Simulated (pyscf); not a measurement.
A first-order saddle from PySCF, ωB97X-D3(BJ)/def2-SVP:

```xyz
7

F     -0.3457    -0.9321    -2.4285
C     -0.6772     0.1375    -1.6867
H     -1.1128     0.9653    -2.2489
C     -0.4410     0.1569    -0.3793
C     -0.2774    -0.1280     0.9409
H     -0.9029     1.0230     0.3207
H      0.6899     0.2789     1.3033
```

Surface: singlet, charge 0. Lowest wavenumbers (cm⁻¹): 528i, 278, 386, 570, 720.

Which two sides does it connect, and which bonds change?

H₂C=C=CH–F ⇌ :HC–CH=CH–F [singlet], a hydrogen shift read from left to right: C–H broken and C–H formed. At CCSD(T)/def2-TZVPP + ΔMP2(QZVPP) it lies +71.4 kcal/mol from the left side and +20.6 kcal/mol from the right (each side as separated species at their lowest minima found). On the product side the descent ends in another stereoisomer or conformer of the carbene, 5.7 kcal/mol over the lowest minimum found and 14.8 kcal/mol under the saddle at ωB97X-D3(BJ). This is the saddle that the search found; another between the same sides may lie lower. The restricted singlet of the carbene's lowest minimum is unstable towards spin polarisation, as is usual where a triplet lies low, so its energy is less safe; those of the saddle and of the left side are stable. The CCSD(T) − MP2 part came from the unnamed code, without density fitting, on the same reference.
